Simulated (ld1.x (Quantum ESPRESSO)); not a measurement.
# How hard is this cadmium TM potential?

cadmium (Cd), norm-conserving Troullier–Martins (Kleinman–Bylander form), made with ld1.x (Quantum ESPRESSO) 7.5 (PBE, scalar-relativistic). Core [Kr], reference 4d10 5s2 5p0. Waves: 5s (bound): rc 2.20 bohr; 5p (bound, empty): rc 3.45 bohr; 4d (bound): rc 1.20 bohr. Local part: all-electron potential smoothed inside 2.70 bohr (lloc = -1). Core correction: Bessel-smoothed model core inside 0.85 bohr.

The pseudo-atom Hamiltonian at the reference potential is diagonalised in spherical Bessel functions j_l(qr) that vanish at 20 bohr, with q² up to the cutoff. All-electron valence levels (Ry): 5s -0.4159, 5p -0.0870, 4d -0.8623.

Question: How do the lowest levels (Ry) of each channel move with the cutoff, and are there ghosts?

Answer:

```json
{"cutoff (Ry)": "8", "s #1": "-0.4116", "p #1": "-0.0869", "d #1": "0.0595", "d #2": "0.1354", "f #1": "0.1127", "Σ f·Δε (mRy)": "9227.4"}
{"cutoff (Ry)": "12", "s #1": "-0.4127", "p #1": "-0.0869", "d #1": "0.0581", "d #2": "0.1283", "f #1": "0.1127", "Σ f·Δε (mRy)": "9210.6"}
{"cutoff (Ry)": "18", "s #1": "-0.4147", "p #1": "-0.0870", "d #1": "0.0376", "d #2": "0.0859", "f #1": "0.1127", "Σ f·Δε (mRy)": "9001.7"}
{"cutoff (Ry)": "25", "s #1": "-0.4157", "p #1": "-0.0870", "d #1": "-0.1684", "d #2": "0.0660", "f #1": "0.1127", "Σ f·Δε (mRy)": "6939.7"}
{"cutoff (Ry)": "35", "s #1": "-0.4158", "p #1": "-0.0870", "d #1": "-0.5678", "d #2": "0.0637", "f #1": "0.1127", "Σ f·Δε (mRy)": "2945.8"}
{"cutoff (Ry)": "45", "s #1": "-0.4159", "p #1": "-0.0870", "d #1": "-0.7562", "d #2": "0.0633", "f #1": "0.1127", "Σ f·Δε (mRy)": "1061.2"}
{"cutoff (Ry)": "55", "s #1": "-0.4159", "p #1": "-0.0870", "d #1": "-0.8327", "d #2": "0.0631", "f #1": "0.1127", "Σ f·Δε (mRy)": "296.7"}
{"cutoff (Ry)": "70", "s #1": "-0.4159", "p #1": "-0.0870", "d #1": "-0.8580", "d #2": "0.0631", "f #1": "0.1127", "Σ f·Δε (mRy)": "43.3"}
{"cutoff (Ry)": "90", "s #1": "-0.4159", "p #1": "-0.0870", "d #1": "-0.8621", "d #2": "0.0631", "f #1": "0.1127", "Σ f·Δε (mRy)": "2.4"}
{"cutoff (Ry)": "110", "s #1": "-0.4159", "p #1": "-0.0870", "d #1": "-0.8622", "d #2": "0.0631", "f #1": "0.1127", "Σ f·Δε (mRy)": "1.0"}
{"cutoff (Ry)": "140", "s #1": "-0.4159", "p #1": "-0.0870", "d #1": "-0.8623", "d #2": "0.0631", "f #1": "0.1127", "Σ f·Δε (mRy)": "0.5"}
{"cutoff (Ry)": "400", "s #1": "-0.4159", "p #1": "-0.0870", "d #1": "-0.8623", "d #2": "0.0631", "f #1": "0.1127", "Σ f·Δε (mRy)": "0.0"}
```

Result: no extra level below or beside the all-electron valence levels (s, p, d, f tested); 10 mRy is reached at 90 Ry and 1 mRy at 110 Ry.

Its largest configuration-test error is -839 meV.

The run behind this took 3 s of wall time on one thread (processor not recorded).
